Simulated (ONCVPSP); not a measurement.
# Which change was made? (Po, ONCV)

ONCVPSP 4.0.1 input, shortened (lines: element, Z, core and valence counts, functional; n l f; lmax; l rc ep ncon nbas qcut; lloc lpopt rc5 dvloc0; l nproj debl; icmod fcfact rcfact), LDA (Perdew-Wang 92), scalar-relativistic:

```
  Po 84.00   10    5  -001012      upf
    1    0    2.00
    2    0    2.00
    2    1    6.00
    3    0    2.00
    3    1    6.00
    3    2   10.00
    4    0    2.00
    4    1    6.00
    4    2   10.00
    4    3   14.00
    5    0    2.00
    5    1    6.00
    5    2   10.00
    6    0    2.00
    6    1    2.50
    2
    0    1.45    0.00    5   10    7.00
    1    1.55    0.00    3    8    7.10
    2    1.70    0.00    3    8   11.20
    4    5    1.10    6.00
    0    2    2.30
    1    3    2.20
    2    3    3.40
    0    0.00    0.00
```

Cutoffs, loose and tight: the cutoffs (Ha) at which the residual kinetic energy of the hardest occupied pseudo-wave falls to 1 and 0.1 mHa per electron. They do not see the model core or the augmentation charge, which bear on the density cutoff. Test errors are all-electron minus pseudo excitation energies from the reference, over the configurations 5s2 5p6 5d10 6s2 6p4; 5s2 5p6 5d10 6s2 6p3; 5s2 5p6 5d10 6s2 6p2; 5s1 5p6 5d10 6s2 6p4; variants that change the core or the reference have their own tests.

The base gives: outcome: generated; cutoff, loose: 30 Ha; cutoff, tight: 129 Ha; bound ghosts: none; GHOST(+) flags above zero: s; largest test error (meV): -607.

Question: After one change the result is: outcome: generated; cutoff, loose: 37 Ha; cutoff, tight: 56 Ha; bound ghosts: none; GHOST(+) flags above zero: none; largest test error (meV): -490. Which change was it?
A. s: qcut 6.3; p: qcut 6.4; d: qcut 10
B. s: qcut 8.7; p: qcut 8.9; d: qcut 14
C. s: qcut 9.5; p: qcut 9.6; d: qcut 15.2

Answer: C. The others give: s: qcut 8.7; p: qcut 8.9; d: qcut 14 → outcome: failed: ERROR pspot: first pseudo wave function has node, program will stop | s: qcut 6.3; p: qcut 6.4; d: qcut 10 → outcome: generated; cutoff, loose: 43 Ha; cutoff, tight: 156 Ha; bound ghosts: none; GHOST(+) flags above zero: none; largest test error (meV): -699.

Run times: 4 timed runs behind this (1 unconverged or failed) lasted 1.7 to 6.8 s of wall time each, on one thread (processor not recorded).
